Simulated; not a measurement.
The numbers below are computed, except where a source is named.
Exchange energies: the exact (Fock) value of the Kohn-Sham orbitals and density-functional approximations, in hartree. Species: Bi [Hg] 6p3; Ca [Ar] 4s2; O+ [He] 2s2 2p3; Rn [Rn]. Code: a radial shooting solver on a logarithmic mesh with Libxc functionals. Model: non-relativistic Kohn-Sham, exchange-only PBE, spin-polarised, spherical densities, point nucleus. Every spin shell is full or empty, so the densities are truly spherical. Functionals are evaluated on that one density, not self-consistently.

functional        Bi        Ca        O+        Rn
exact       -366.068  -35.1658  -7.87651  -387.297
LDA          -352.32   -32.578   -7.0595   -372.89
B88          -366.23   -35.174   -7.8694   -387.38
PBE          -364.76   -34.997   -7.8168   -385.83
RPBE         -365.18   -35.162   -7.8994   -386.26
PW91         -366.17   -35.148   -7.8466   -387.31
PW86         -364.54   -35.326   -7.9257   -385.55
TPSS         -364.41   -35.227   -7.9057   -385.43
revTPSS      -362.72   -34.974   -7.8717   -383.68
SCAN         -366.21   -35.262   -7.8837   -387.36
MVS          -366.30   -35.092   -7.8588   -387.45

Run times: 4 timed runs behind this needed 0.14 to 0.45 s of wall time each, on one thread (processor not recorded).
